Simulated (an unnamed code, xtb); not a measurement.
## Ligand exchange: BH(SH)2 + C3H4S → B(SH)3 + C3H4

Species: BH(SH)2, singlet; C3H4S (2-propyne-1-thiol) `C#CCS`, singlet; B(SH)3, singlet; C3H4 (propyne) `C#CC`, singlet. The partners trade H for SH: B–H and C–SH bonds give way to B–SH and C–H.

Shapes, held fixed at every level: PBE0-D4/def2-TZVP. Flexible molecules stand in one conformer, not always the lowest. Programs: unnamed code, xtb 6.7.1. The zero-point and thermal change to 298 K, harmonic and unscaled (PBE0-D4/def2-TZVP), is +3.3 kJ/mol.

```csv
level,kind,ΔH(298 K) (kJ/mol),less CCSD(T)/CBS estimate
GFN0-xTB,semi-empirical,-39.8,+74.9
HF/def2-SVP,Hartree–Fock,-116.3,-1.6
HF/def2-TZVPP,Hartree–Fock,-106.4,+8.3
SPW92/def2-TZVPP,LDA,-119.1,-4.4
PBE-D4/def2-TZVPP,GGA,-116.4,-1.7
B3LYP-D4/def2-TZVPP,global hybrid,-113.6,+1.1
MP2/def2-SVP,perturbation theory,-125.7,-11.0
CCSD(T)/CBS estimate,coupled cluster or CI,-114.7,0.0
```

The highest level, CCSD(T)/CBS estimate, gives ΔH(298 K) = -114.7 kJ/mol; the levels span -125.7 to -39.8. GFN0-xTB strays far from the other rows. The column of differences is taken from that level and isn't an error. No measured value is set beside it here. The CBS estimate extrapolates MP2 from def2-TZVPP and def2-QZVPP and adds CCSD(T) − MP2 in the triple-zeta set, cores frozen.

The unnamed code was a development build.
